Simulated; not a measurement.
Results of a calculation; reference values are marked as such.
All-electron atom: Bh in [Rn] 5f14 6d6.5 7s0.5 (fractional occupations, a model configuration). Code: a radial shooting solver on a logarithmic mesh with Libxc functionals. Model: scalar-relativistic Kohn-Sham, r2SCAN, spin-unpolarised, spherical densities, finite nucleus; meta-GGA in the generalised Kohn-Sham scheme; Fermi nuclear charge, rms radius 5.97 fm (estimated from 0.836 A^(1/3) + 0.57 fm). Some entries of the table are withheld. Estimate them.

orbital,occ.,eigenvalue (hartree),<r> (bohr),r(max) (bohr)
1s,2,-6248.682,0.01069,0.005937
2s,2,-1245.516,0.04482,0.03746
2p,6,-965.1586,0.04411,0.03389
3s,2,-329.9095,0.1164,0.1076
3p,6,-254.3695,0.1246,0.1146
3d,10,-203.7751,0.1146,0.09472
4s,2,-91.84493,0.2488,0.2385
4p,6,-67.29710,0.2754,0.2629
4d,10,-47.93010,(1),0.2655
4f,14,-29.29028,0.2720,0.2254
5s,2,-22.50390,(2),0.4802
5p,6,-14.51856,0.5704,0.5435
5d,10,-7.62794,0.6492,0.6001
6s,2,-3.57412,1.058,0.9780
6p,6,-1.58847,1.339,1.191
5f,14,-1.28648,0.8305,0.6846
7s,0.5,-0.24467,2.953,2.479
6d,6.5,-0.12609,2.294,1.674

Answer. 
(1) 4d <r> (bohr): 0.2845
(2) 5s <r> (bohr): 0.4983

Run time: the calculation behind this took 0.17 s on one thread (processor not recorded).
